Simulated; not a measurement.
Th3+, configuration [Rn] 5f1. Calculated with a radial shooting solver on a logarithmic mesh with Libxc functionals: scalar-relativistic Kohn-Sham, SCAN, spin-polarised, spherical densities, finite nucleus; open shells are filled with parallel spins first (spin-orbit coupling, left out, can overturn this in heavy ions); meta-GGA in the generalised Kohn-Sham scheme; Fermi nuclear charge, rms radius 5.7848 fm.

Normalised radial functions P(r) = r R(r), r in bohr:

| r | 5d up | 6s down |
|---|---|---|
| 0.002421 | 0.0002 | 0.0990 |
| 0.003759 | 0.0007 | 0.1168 |
| 0.005837 | 0.0024 | 0.1224 |
| 0.009136 | 0.0075 | 0.0988 |
| 0.01419 | 0.0226 | 0.0284 |
| 0.02203 | 0.0630 | -0.0870 |
| 0.0342 | 0.1563 | -0.1811 |
| 0.0531 | 0.3180 | -0.1132 |
| 0.08245 | 0.4587 | 0.1507 |
| 0.1291 | 0.2815 | 0.2277 |
| 0.2004 | -0.3445 | -0.2036 |
| 0.3111 | -0.6329 | -0.2656 |
| 0.4831 | 0.2385 | 0.4381 |
| 0.7501 | 1.1654 | 0.2024 |
| 1.174 | 0.8802 | -0.8357 |
| 1.823 | 0.2457 | -0.7959 |
| 2.831 | 0.0229 | -0.2229 |
| 4.395 | 0.0004 | -0.0150 |

5d up: eigenvalue -110.31 eV, 2 radial nodes at r = 0.161, 0.443 bohr, <r> = 0.933 bohr, 90 % of the charge inside 1.36 bohr. 6s down: eigenvalue -65.665 eV, 5 radial nodes at r = 0.0160, 0.0655, 0.168, 0.372, 0.817 bohr, <r> = 1.56 bohr, 90 % of the charge inside 2.21 bohr.

Empty levels of this run are not shown, since the potential may be unsettled where no density lies.

Run time: the calculation behind this took 0.39 s (wall time) on one thread (processor not recorded).
